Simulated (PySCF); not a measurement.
H$_{2}$ClSi, charge +1, singlet, at a GFN2-xTB geometry (a state made from the parent by changing its charge); PW91/aug-cc-pVDZ (PySCF).

The PySCF input:
```python
from pyscf import gto, scf, dft

mol = gto.M(
    atom='''
Si   -0.942696    0.010125   -0.027079
Cl    0.980993   -0.010537    0.028179
H    -1.725989    1.238659   -0.066547
H    -1.753149   -1.201289   -0.033390
''',
    basis='aug-cc-pvdz',
    charge=1,
    spin=0,
    verbose=4,
)

mf = dft.RKS(mol)
mf.xc = 'pw91,pw91'
mf.kernel()
mf.analyze()
```

Question: Write the output that PySCF gives for this input, abridged.

Answer: 
```
PySCF version 2.14.0

[INPUT] verbose = 4
[INPUT] num. atoms = 4
[INPUT] num. electrons = 32
[INPUT] charge = 1
[INPUT] spin (= nelec alpha-beta = 2S) = 0
[INPUT] symmetry False subgroup None
[INPUT] Mole.unit = angstrom
[INPUT] Symbol           X                Y                Z      unit          X                Y                Z       unit  Magmom
[INPUT]  1 Si    -0.942696000000   0.010125000000  -0.027079000000 AA   -1.781437258723   0.019133477011  -0.051171893727 Bohr   0.0
[INPUT]  2 Cl     0.980993000000  -0.010537000000   0.028179000000 AA    1.853808100115  -0.019912044175   0.053250592464 Bohr   0.0
[INPUT]  3 H     -1.725989000000   1.238659000000  -0.066547000000 AA   -3.261646504012   2.340726271728  -0.125755604411 Bohr   0.0
[INPUT]  4 H     -1.753149000000  -1.201289000000  -0.033390000000 AA   -3.312971465555  -2.270107206453  -0.063097955299 Bohr   0.0

nuclear repulsion = 81.8538883047442
number of shells = 26
number of NR pGTOs = 122
number of NR cGTOs = 72
basis = aug-cc-pvdz
ecp = {}

******** <class 'pyscf.dft.rks.RKS'> ********
method = RKS
initial guess = minao
damping factor = 0
level_shift factor = 0
DIIS = <class 'pyscf.scf.diis.CDIIS'>
diis_start_cycle = 1
diis_space = 8
diis_damp = 0
SCF conv_tol = 1e-09
SCF conv_tol_grad = None
SCF max_cycles = 50
direct_scf = True
direct_scf_tol = 1e-13
XC library pyscf.dft.libxc version 7.1.2
    S. Lehtola, C. Steigemann, M. J. T. Oliveira, and M. A. L. Marques,  SoftwareX 7, 1–5 (2018)
XC functionals = pw91,pw91
    J. P. Perdew. In P. Ziesche and H. Eschrig, editors, Proceedings of the 75. WE-Heraeus-Seminar and 21st Annual International Symposium on Electronic Structure of Solids, 11. Berlin, 1991. Akademie Verlag.
    J. P. Perdew, J. A. Chevary, S. H. Vosko, K. A. Jackson, M. R. Pederson, D. J. Singh, and C. Fiolhais,  Phys. Rev. B 46, 6671 (1992)
    J. P. Perdew, J. A. Chevary, S. H. Vosko, K. A. Jackson, M. R. Pederson, D. J. Singh, and C. Fiolhais,  Phys. Rev. B 48, 4978 (1993)
    J. P. Perdew. In P. Ziesche and H. Eschrig, editors, Proceedings of the 75. WE-Heraeus-Seminar and 21st Annual International Symposium on Electronic Structure of Solids, 11. Berlin, 1991. Akademie Verlag.
    J. P. Perdew, J. A. Chevary, S. H. Vosko, K. A. Jackson, M. R. Pederson, D. J. Singh, and C. Fiolhais,  Phys. Rev. B 46, 6671 (1992)
    J. P. Perdew, J. A. Chevary, S. H. Vosko, K. A. Jackson, M. R. Pederson, D. J. Singh, and C. Fiolhais,  Phys. Rev. B 48, 4978 (1993)
radial grids:
    Treutler-Ahlrichs [JCP 102, 346 (1995); DOI:10.1063/1.469408] (M4) radial grids

becke partition: Becke, JCP 88, 2547 (1988); DOI:10.1063/1.454033
pruning grids: <function nwchem_prune>
grids dens level: 3
symmetrized grids: False
atomic radii adjust function: <function treutler_atomic_radii_adjust>
small_rho_cutoff = 0
Set gradient conv threshold to 3.16228e-05
Initial guess from minao.
tot grids = 57680
init E= -750.990062279416
  HOMO = -0.337959332682864  LUMO = -0.142461704427168  gap/eV = 5.31976
cycle= 1 E= -750.522153461657  delta_E= 0.468  |g|= 0.287  |ddm|= 1.65
  HOMO = -0.532044863680694  LUMO = -0.424980801880499  gap/eV = 2.91336
cycle= 2 E= -750.43909708869  delta_E= 0.0831  |g|= 0.583  |ddm|= 0.902
  HOMO = -0.55464929404295  LUMO = -0.396541976268357  gap/eV = 4.30232
cycle= 3 E= -750.551857698782  delta_E= -0.113  |g|= 0.088  |ddm|= 0.613
  HOMO = -0.541568149309661  LUMO = -0.386645517876256  gap/eV = 4.21566
cycle= 4 E= -750.554670493845  delta_E= -0.00281  |g|= 0.0139  |ddm|= 0.126
  HOMO = -0.542698063014176  LUMO = -0.387076305107904  gap/eV = 4.23468
cycle= 5 E= -750.554728235368  delta_E= -5.77e-05  |g|= 0.00436  |ddm|= 0.0148
  HOMO = -0.542493692233552  LUMO = -0.386992793028407  gap/eV = 4.23139
cycle= 6 E= -750.554734143003  delta_E= -5.91e-06  |g|= 0.000501  |ddm|= 0.00347
  HOMO = -0.542579464102308  LUMO = -0.38702689358989  gap/eV = 4.23280
cycle= 7 E= -750.554734227674  delta_E= -8.47e-08  |g|= 7.54e-05  |ddm|= 0.000561
  HOMO = -0.542573884694583  LUMO = -0.387015794435955  gap/eV = 4.23295
cycle= 8 E= -750.554734230534  delta_E= -2.86e-09  |g|= 1.23e-05  |ddm|= 0.000124
  HOMO = -0.542572718993948  LUMO = -0.38701552422953  gap/eV = 4.23293
cycle= 9 E= -750.554734230597  delta_E= -6.25e-11  |g|= 6.82e-07  |ddm|= 1.4e-05
  HOMO = -0.542572650586261  LUMO = -0.387015568221993  gap/eV = 4.23292
Extra cycle  E= -750.554734230604  delta_E= -7.05e-12  |g|= 1.18e-06  |ddm|= 2.16e-06
converged SCF energy = -750.554734230604
**** SCF Summaries ****
Total Energy =                        -750.554734230603685
Nuclear Repulsion Energy =              81.853888304744160
One-electron Energy =                -1191.326224281586747
Two-electron Energy =                  358.917601746238972
Two-electron Coulomb Energy =          408.514368325539010
DFT Exchange-Correlation Energy =      -49.596766579300024
HOMO-LUMO gap [eV] =                     4.232923816359025
**** MO energy ****
MO #1   energy= -101.001963231997  occ= 2
MO #2   energy= -65.8158024764874  occ= 2
MO #3   energy= -9.46362972496136  occ= 2
MO #4   energy= -7.2904884338106   occ= 2
MO #5   energy= -7.28526447523021  occ= 2
MO #6   energy= -7.28150435926703  occ= 2
MO #7   energy= -5.40877194905318  occ= 2
MO #8   energy= -3.83081323464539  occ= 2
MO #9   energy= -3.823051830083    occ= 2
MO #10  energy= -3.81901223311433  occ= 2
MO #11  energy= -1.0465561071509   occ= 2
MO #12  energy= -0.754109367936205 occ= 2
MO #13  energy= -0.633253410029556 occ= 2
MO #14  energy= -0.609086789397    occ= 2
MO #15  energy= -0.58112197985377  occ= 2
MO #16  energy= -0.542572650586261 occ= 2
MO #17  energy= -0.387015568221993 occ= 0
MO #18  energy= -0.288757559343277 occ= 0
MO #19  energy= -0.212850458931968 occ= 0
MO #20  energy= -0.192153347319918 occ= 0
MO #21  energy= -0.168959261378864 occ= 0
MO #22  energy= -0.13787174439409  occ= 0
MO #23  energy= -0.119118355699986 occ= 0
MO #24  energy= -0.118681859664843 occ= 0
 ** Mulliken pop on meta-lowdin orthogonal AOs  **
 ** Mulliken pop  **
 ** Mulliken atomic charges  **
charge of    0Si =      0.92145
charge of    1Cl =      0.05122
charge of    2H =      0.01366
charge of    3H =      0.01366

WARN: System has nonzero charge 1; the dipole moment is origin-dependent.
Location of origin: [0. 0. 0.]

Dipole moment(X, Y, Z, Debye): -3.22811,  0.03467, -0.09273
```
